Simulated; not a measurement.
Results of a calculation; reference values are marked as such.
Dispersion coefficients C6 (hartree bohr^6) between ground-configuration atoms and ions, from the Casimir-Polder integral (3/pi) of alpha_A(iw) alpha_B(iw). Level of theory: scalar-relativistic Kohn-Sham, LDA (Slater exchange, Perdew-Wang correlation), spin-unpolarised, spherical densities, finite nucleus; Fermi nuclear charge, rms radius of each element as measured or else 0.836 A^(1/3) + 0.57 fm (a radial shooting solver on a logarithmic mesh with Libxc functionals). Response by self-consistent Sternheimer equations with the Hartree and adiabatic LDA kernel, the relativistic mass of each level held fixed and spin-orbit coupling left out. For heavy and open-shell atoms this level of theory can miss by tens of per cent.

\begin{tabular}{lrrrrrrr}
C6 & Li+ & At & Cf+ & Ca3+ & O & C & V+ \\ \hline
Li+ & 0.09112 &  &  &  &  &  &  \\
At & 5.116 & 515.0 &  &  &  &  &  \\
Cf+ & 4.528 & 469.0 & 442.4 &  &  &  &  \\
Ca3+ & 0.7562 & 51.89 & 45.50 & 6.834 &  &  &  \\
O & 1.105 & 94.83 & 84.23 & 10.74 & 18.42 &  &  \\
C & 1.662 & 175.3 & 159.7 & 17.23 & 32.01 & 59.81 &  \\
V+ & 1.998 & 201.1 & 188.3 & 20.01 & 36.57 & 68.38 & 80.42 \\
\end{tabular}

Static polarisabilities (bohr^3): Li+ ([He]) 0.2150, At ([Hg] 6p5) 41.53, Cf+ ([Rn] 5f10 7s1) 49.46, Ca3+ ([Ne] 3s2 3p5) 2.538, O ([He] 2s2 2p4) 6.018, C ([He] 2s2 2p2) 14.48, V+ ([Ar] 3d4) 20.95. The combination rule 2 Ca Cb / ((alpha_b/alpha_a) Ca + (alpha_a/alpha_b) Cb) gives 1.046 for Li+-O, against 1.105 from the integral.

Cost: 7 timed runs behind this needed 0.27 to 5.2 s of wall time each (median 0.6 s), on one thread (processor not recorded).
